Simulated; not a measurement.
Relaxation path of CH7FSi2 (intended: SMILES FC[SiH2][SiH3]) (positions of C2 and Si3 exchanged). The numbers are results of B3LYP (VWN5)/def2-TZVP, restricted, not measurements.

```xyz
11

F     -1.6164    -1.5633     0.0354
C     -0.2984     0.7188    -0.3808
Si    -1.5457    -0.2920     0.5717
Si     1.7147    -0.2338    -0.2149
H     -1.2354    -0.3554     1.6349
H     -2.5411     0.1930     0.5051
H     -0.2422     2.0778     0.1773
H     -0.6960     0.7835    -1.7948
H      1.6564    -1.5938    -0.7709
H      2.1069    -0.2987     1.2006
H      2.6971     0.5639    -0.9635
```
Charge 0, spin multiplicity 1.

Energy above the end point at the optimiser's evaluations (trial steps that it rejected included):

```
evaluation | kcal/mol
        1 | ############################## 209.76
        2 | ######### 62.91
        3 | ##### 33.20
        4 |  3.23
        5 |  1.66
        6 |  0.09
        7 |  0.03
        8 |  0.00
        9 |  0.00
       10 |  0.00
```

Distances along the way (Å):

| evaluation | F1–C2 | C2–H5 | C2–H6 | Si3–Si4 |
|---|---|---|---|---|
| 1 | 2.67 | 2.47 | 2.47 | 3.35 |
| 2 | 2.76 | 2.59 | 2.61 | 3.24 |
| 4 | 2.87 | 2.84 | 2.63 | 3.17 |
| 6 | 2.84 | 2.76 | 2.76 | 3.20 |
| 8 | 2.84 | 2.76 | 2.77 | 3.21 |
| 10 | 2.84 | 2.76 | 2.77 | 3.20 |

Outcome: the exchange itself gives the connectivity of another isomer, SMILES F[SiH2]C[SiH3], and the relaxation keeps it, adjusting bond lengths and angles; minimum (C1). The intended structure (SMILES FC[SiH2][SiH3]) lies 57.4 kcal/mol higher at this level.
